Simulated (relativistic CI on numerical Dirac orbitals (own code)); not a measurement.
Electric-dipole transitions in Bh78+

Computed by Dirac-Coulomb-Breit CI, KLI orbitals optimised for each configuration, model QED, unscaled Slater integrals (own radial code, finite nucleus).

CI space (outside the closed core [Ar]): 3d10 4s, 3d10 4p, 3d10 4d, 3d10 4f, 3d10 5s, 3d10 5p, 3d10 5d, 3d10 5f, 3d10 5g, 3d9 4s2, 3d9 4p2, 3d8 4s 4p2, 3d10 6s, 3d9 4p 4d, 3d9 4s 4p, 3d10 6p, 3d8 4s 4d2, 3d9 4p 4f, 3d10 6d, 3d10 6f, 3d9 4d2, 3d8 4s 4f2, 3d9 4d 4f, 3d9 4s 4d, 3d10 7s, 3d9 4f2, 3d9 4s 4f, 3d10 8s, 3d8 4s2 4p, 3d8 4s2 4d, 3d9 4s 5s, 3d8 4s2 4f, 3d9 4s 5p, 3d8 4s 4p 4d, 3d9 4s 5d, 3d8 4s 4p 4f. Levels of other configurations are missing.

| λ vac (nm) | Lower | Upper | A (s⁻¹) | log gf | S velocity/length |
| --- | --- | --- | --- | --- | --- |
| 0.21859 | 3d10 4p 2P°_1/2 [2] | 3d9 4p 4f 2P_1/2 [227] | 2.00e+15 | 0.46 | 0.96 |
| 0.21859 | 3d10 4s 2S_1/2 [1] | 3d9 4s 4f 2P°_1/2 [195] | 2.01e+15 | 0.46 | 1.00 |
| 0.21859 | 3d10 4s 2S_1/2 [1] | 3d9 4s 4f 2P°_3/2 [194] | 1.69e+15 | 0.69 | 1.00 |
| 0.21881 | 3d10 4p 2P°_1/2 [2] | 3d9 4p 4f 2D_3/2 [225] | 2.04e+15 | 0.77 | 0.96 |
| 0.23185 | 3d10 4p 2P°_3/2 [3] | 3d9 4p 4f 2S_1/2 [341] | 1.64e+15 | 0.42 | 0.96 |
| 0.23192 | 3d10 4s 2S_1/2 [1] | 3d9 4s 4f 2P°_1/2 [134] | 1.61e+15 | 0.41 | 1.00 |
| 0.23204 | 3d10 4s 2S_1/2 [1] | 3d9 4s 4f 2P°_3/2 [133] | 1.65e+15 | 0.73 | 1.00 |
| 0.23206 | 3d10 4p 2P°_3/2 [3] | 3d9 4p 4f 2D_5/2 [339] | 1.64e+15 | 0.90 | 0.96 |
| 0.23212 | 3d10 4p 2P°_3/2 [3] | 3d9 4p 4f 2P_3/2 [338] | 1.53e+15 | 0.69 | 0.96 |
| 0.23218 | 3d10 4p 2P°_1/2 [2] | 3d9 4p 4f 2D_3/2 [177] | 1.62e+15 | 0.72 | 0.96 |
| 0.23223 | 3d10 4p 2P°_1/2 [2] | 3d9 4p 4f 2P_1/2 [176] | 1.67e+15 | 0.43 | 0.96 |
| 0.51353 | 3d10 4d 2D_3/2 [4] | 3d10 5f 2F°_5/2 [13] | 9.50e+13 | 0.35 | 0.99 |
| 0.53946 | 3d10 4d 2D_5/2 [5] | 3d10 5f 2F°_7/2 [15] | 1.03e+14 | 0.56 | 0.99 |
| 0.59214 | 3d10 4f 2F°_5/2 [6] | 3d10 5g 2G_7/2 [16] | 1.74e+14 | 0.87 | 0.97 |
| 0.60172 | 3d10 4f 2F°_7/2 [7] | 3d10 5g 2G_9/2 [17] | 1.77e+14 | 0.98 | 0.97 |
| 1.0137 | 3d10 5d 2D_5/2 [12] | 3d10 6f 2F°_7/2 [43] | 2.55e+13 | 0.50 | 1.00 |
| 1.2138 | 3d9 4s 4p 2F°_7/2 [19] | 3d9 4s 4d 2G_9/2 [55] | 2.49e+13 | 0.74 | 0.94 |
| 1.2198 | 3d10 4p 2P°_1/2 [2] | 3d10 4d 2D_3/2 [4] | 1.79e+13 | 0.20 | 1.02 |
| 1.2998 | 3d9 4s2 2D_5/2 [14] | 3d9 4s 4p 2F°_7/2 [37] | 2.11e+13 | 0.63 | 0.99 |
| 1.3118 | 3d10 4s 2S_1/2 [1] | 3d10 4p 2P°_3/2 [3] | 1.53e+13 | 0.20 | 0.99 |

Terms are leading LS components. Brackets give the number of a level in order of energy, since labels repeat. The list gives strong lines, with weight on those to low levels, among the lowest 400 of 4281 levels, so that lines to higher ones, which can be the strongest, are missing. Levels whose partners in the same complex of configurations lie outside the list can be far off, and so can their lines. Rates are taken at the computed energies, electric ones in the length gauge. A velocity-to-length ratio far from 1 marks an uncertain rate.

At this charge energies of transitions that change n are usually good to better than 1 %, and those within a shell (Δn = 0) to a few per cent.

LS names give the leading component of a level, which can be under half, so a name can repeat, a term be missing and a line seem to break the LS rules.

Run time: the run behind this took 5.2 s of wall time on one thread (processor not recorded).
